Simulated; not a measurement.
Species: the chromium ion Cr+. Configuration: [Ar] 3d4 4s1 (not the ground configuration). Method: scalar-relativistic Kohn-Sham, r2SCAN, spin-unpolarised, spherical densities, finite nucleus; meta-GGA in the generalised Kohn-Sham scheme; Fermi nuclear charge, rms radius 3.6452 fm; computed with a radial shooting solver on a logarithmic mesh with Libxc functionals.

Radial electron density D(r) = 4 pi r^2 rho(r):

r (bohr),D(r) (e/bohr)
0.004771,2.285
0.005466,2.889
0.006262,3.635
0.007175,4.548
0.00822,5.654
0.009417,6.978
0.01079,8.541
0.01236,10.36
0.01428,12.55
0.01636,14.85
0.01874,17.33
0.02147,19.90
0.02459,22.43
0.02818,24.77
0.03228,26.72
0.03699,28.10
0.04237,28.74
0.04894,28.52
0.05607,27.50
0.06423,25.91
0.07359,24.11
0.08431,22.62
0.0966,21.93
0.1107,22.41
0.1268,24.14
0.1453,26.74
0.1678,29.58
0.1922,31.30
0.2202,31.17
0.2523,28.80
0.289,24.47
0.3311,19.21
0.3794,14.38
0.4346,11.20
0.498,10.18
0.5751,11.01
0.6589,12.46
0.7549,13.31
0.8648,12.88
0.9908,11.18
1.135,8.735
1.301,6.209
1.49,4.103
1.707,2.618
1.971,1.657
2.259,1.140
2.588,0.8236
2.965,0.5932
3.397,0.4022
3.891,0.2450
4.458,0.1294
5.108,0.05763
5.852,0.02109
6.758,0.005723
7.743,0.001298
8.871,0.0002243

D(r) has 3 maxima, at r = 0.0441, 0.205, 0.773 bohr, and minima at 0.0982, 0.498 bohr, inside which lie 2.13, 10.54 electrons.

Time and hardware: the run behind this needed 0.14 s of wall time on one thread of Arm Neoverse N1. The host was shared, so the time is rough.
